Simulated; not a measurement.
Results of a calculation; reference values are marked as such.
Species: Kr4+. Configuration: [Ar] 3d10 4s2 4p2 (the NIST ground configuration). Level of theory: scalar-relativistic Kohn-Sham, LDA (Slater exchange, Perdew-Wang correlation), spin-unpolarised, spherical densities, finite nucleus; Fermi nuclear charge, rms radius 4.1884 fm (a radial shooting solver on a logarithmic mesh with Libxc functionals).

Unscreened Slater integrals over Kohn-Sham orbitals (hartree). Empty in this configuration: 4d.

integral,value
"F0(4p,4p)",0.56392
"F2(4p,4p)",0.30002
"F0(4p,4s)",0.59365
"G1(4p,4s)",0.40279
"F0(4p,3d)",0.72559
"F2(4p,3d)",0.16730
"G1(4p,3d)",0.057584
"G3(4p,3d)",0.054018
"F0(4p,3p)",0.72712
"F2(4p,3p)",0.16330
"G0(4p,3p)",0.042451
"G2(4p,3p)",0.049773
"F0(4p,4d)",0.48267
"F2(4p,4d)",0.23960
"G1(4p,4d)",0.29282
"G3(4p,4d)",0.18057
"F0(4s,4s)",0.62987
"F0(4s,3d)",0.79768
"G2(4s,3d)",0.072458
"F0(4s,3p)",0.79970
"G1(4s,3p)",0.060801
"F0(4s,4d)",0.49942
"G2(4s,4d)",0.20369
"F0(3d,3d)",1.6584
"F2(3d,3d)",0.79787
"F4(3d,3d)",0.50272
"F0(3d,3p)",1.6555
"F2(3d,3p)",0.79562
"G1(3d,3p)",0.95638
"G3(3d,3p)",0.59544
"F0(3d,4d)",0.57456
"F2(3d,4d)",0.10278
"F4(3d,4d)",0.044629
"G0(3d,4d)",0.037692
"G2(3d,4d)",0.040071
"G4(3d,4d)",0.029535
"F0(3p,3p)",1.6701
"F2(3p,3p)",0.83744
"F0(3p,4d)",0.57395
"F2(3p,4d)",0.096377
"G1(3p,4d)",0.028553
"G3(3p,4d)",0.024988
"F0(4d,4d)",0.43157
"F2(4d,4d)",0.22534
"F4(4d,4d)",0.15011

Derived for the open shells (J is the average intra-shell exchange parameter used in DFT+U). 4p: J = F2/5 = 0.06000 hartree; in LS coupling 1D lies 6 F2/25 = 0.07201 hartree above 3P.

Timing: the run behind this took 0.12 s of wall time on one thread of Arm Neoverse N1. The host was shared with other jobs.
